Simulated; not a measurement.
Compare A (`B[SiH2]C=N`) with its isomer B (`NB1C[SiH2]1`).

Calculated with an electronic-structure code (gas phase, PBE0-D4/def2-TZVP geometries, no zero-point term in ΔE). CBS: MP2 limit from def2 TZ/QZ plus the TZ coupled-cluster correction, frozen cores. Functionals use def2-TZVPP. B3LYP here is the variant with VWN-RPA as its local correlation; programs differ in this. Each species was taken in one conformer, which may not be the lowest.

Question: Which is lower in electronic energy at CCSD(T)/CBS, and by how much? (Estimate.)

Answer: Computed: B, by 41.4 kcal/mol.

Question: Give E(B) − E(A) in kcal/mol with B2PLYP, LDA (SPW92), B3LYP-D4, CCSD/def2-TZVPP, ωB97M-V, PBE0-D4, CCSD(T)/def2-TZVPP. (Estimate.)

Answer: the program gave: B2PLYP -41.1, LDA (SPW92) -55.7, B3LYP-D4 -40.4, CCSD/def2-TZVPP -39.5, ωB97M-V -43.9, PBE0-D4 -46.6, CCSD(T)/def2-TZVPP -40.2. None reverses the order clearly.

Question: Does the order hold for the free energy at 298.15 K (harmonic terms from PBE0-D4)? (Best estimate.)

Answer: Computed: Yes: G(B) − G(A) = -37.5 kcal/mol, for one conformer each.

Largest T1 diagnostic: 0.014.

In def2-TZVPP, CCSD(T) changes the Hartree–Fock value by −8.6 kcal/mol (the triples alone add −0.7 kcal/mol) and MP2 changes it by −12.9 kcal/mol. From BLYP to BHLYP (50 % exact exchange), in def2-TZVPP and without D4, E(B) − E(A) moves by −2.2 kcal/mol.

Wall-clock times of runs on species here (10 atoms): PBE0-D4/def2-TZVPP single point (2 runs), 2.6 to 3.5 s each; B97M-V/def2-TZVPP single point (2 runs), 10 to 12 s each; PBE0-D4/def2-TZVP relaxation (2 runs), 55 to 77 s each; PBE0-D4/def2-TZVP vibrational analysis (2 runs), 2 to 2.5 min each. They ran on 2 threads of Arm Neoverse V1 or Arm Neoverse V2. The hosts were shared, and the program was a development build.
